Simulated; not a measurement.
Reactions of CH5FSSi, SMILES `FCS[SiH3]`.

Isolated molecules relaxed with PBE0-D4/def2-TZVP; ΔE leaves out vibrations. CBS: MP2 limit from def2 TZ/QZ plus the TZ coupled-cluster correction, frozen cores. This one scheme is used for every species. Functionals use def2-TZVPP. def2 core potentials past Kr. For Br, Ge, I, In, Se, Sn outer-core shells are correlated without core-valence functions, which leaves a few kJ/mol of doubt a bond. Scalar relativity is left out up to krypton. One conformer a species, not always the lowest.

| reaction | B2PLYP (kJ/mol) | MP2/CBS(def2) (kJ/mol) | CCSD(T)/CBS(def2) (kJ/mol) |
| --- | --- | --- | --- |
| `FCS[SiH3]` + `OC(O)(O)F` → `OC(O)(F)O[SiH3]` + `FCS` | -37 | -32 | -33 |
| `FCS[SiH3]` + `[OH][In]([SH])[Br]` → `[SiH3][O][In]([SH])[Br]` + `FCS` | -51 | -48 | -50 |
| `FCS[SiH3]` + `OC(F)F` → `FCOC(F)F` + `[SiH3]S` | 8 | 17 | 11 |
| `FCS[SiH3]` + `[F][GeH]([F])[F]` → `[F][Ge]([F])([F])[SiH3]` + `FCS` | 25 | 35 | 27 |
| `FCS[SiH3]` + `[NH2][Sn][OH]` → `[NH2][Sn][O][SiH3]` + `FCS` | -61 | -56 | -58 |
| `FCS[SiH3]` + `[SiH3][SeH]` → `FC[Se][SiH3]` + `[SiH3]S` | -2 | -2 | -1 |
| `FCS[SiH3]` + `[OH][Sn][Cl]` → `[SiH3][O][Sn][Cl]` + `FCS` | -63 | -59 | -60 |
| `FCS[SiH3]` + CH₃SH → `CSCS[SiH3]` + H–F | -38 | -74 | -58 |
| `FCS[SiH3]` + `CI` → `[SiH3]CI` + `FCS` | 56 | 56 | 54 |

Largest T1 diagnostic: 0.017, for `[NH2][Sn][OH]`.

Wall times of runs on species here (2 to 13 atoms): PBE0-D4/def2-TZVPP single point (22 runs), 0.15 to 8.5 s each; PBE0-D4/def2-TZVP vibrational analysis (18 runs), 1.2 s to 3.1 min each. They ran on 2 to 4 threads of various AMD EPYC, Arm Neoverse and Intel Xeon processors (where recorded). Some hosts were shared, so the times are rough. The program was a development build.
